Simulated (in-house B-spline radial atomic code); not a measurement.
Whole-atom quantities along the 15-electron series, configuration 1s2 2s2 2p6 3s2 3p1/2(2) 3p3/2(1). Breit and QED terms are first order and not part of the total energy; the density at the nucleus is averaged over the nuclear charge. Computed with a radial B-spline atomic code at the basis-set limit: Dirac-Hartree-Fock, jj configuration that fills j = l - 1/2 first, finite nuclei.

| ion | Z | E/Z² (Eh) | Σ<r²> (bohr²) | n(0)/Z³ (bohr⁻³) | Lamb diamagnetic shielding (ppm) | repulsion over attraction | Breit energy (eV) | self-energy (eV) | vacuum polarisation (eV) |
| --- | --- | --- | --- | --- | --- | --- | --- | --- | --- |
| Tl66+ | 81 | -2.3013 | 0.18811 | 4.2856 | 7546.13 | 0.0343 | 520.19 | 537.45 | -108.3 |
| Pb67+ | 82 | ? | ? | ? | ? | ? | ? | ? | ? |
| Bi68+ | 83 | -2.3174 | 0.17653 | 4.6627 | 7828.88 | 0.033337 | 564.85 | 592.45 | -123.02 |
| Po69+ | 84 | ? | ? | ? | ? | ? | ? | ? | ? |
| At70+ | 85 | -2.3339 | 0.16582 | 5.0948 | 8122 | 0.032409 | 612.43 | 652.32 | -139.67 |
| Rn71+ | 86 | -2.3424 | 0.16077 | 5.2645 | 8272.17 | 0.031959 | 637.34 | 684.2 | -148.64 |
| Fr72+ | 87 | -2.351 | 0.1559 | 5.5116 | 8425.77 | 0.031515 | 663.08 | 717.48 | -158.33 |

(1) Fill in the row of Pb67+.

(2) Fill in the row of Po69+.

(3) With what power of Z does the column «Σ<r²> (bohr²)» change over this range?

Results:

(1) E/Z² (Eh): -2.3093; Σ<r²> (bohr²): 0.1822; n(0)/Z³ (bohr⁻³): 4.4681; Lamb diamagnetic shielding (ppm): 7686.27; repulsion over attraction: 0.033814; Breit energy (eV): 542.16; self-energy (eV): 564.36; vacuum polarisation (eV): -115.44.

(2) E/Z² (Eh): -2.3256; Σ<r²> (bohr²): 0.17107; n(0)/Z³ (bohr⁻³): 4.8594; Lamb diamagnetic shielding (ppm): 7974; repulsion over attraction: 0.032869; Breit energy (eV): 588.26; self-energy (eV): 621.75; vacuum polarisation (eV): -131.07.

(3) A fit of the logarithm of its size against log Z from Z = 81 to 87 has slope -2.63. Unscreened non-relativistic hydrogenic orbitals would give -2.

Cost: 7 timed runs behind this needed 0.16 to 0.24 s of wall time each (median 0.23 s), on one thread (processor not recorded).
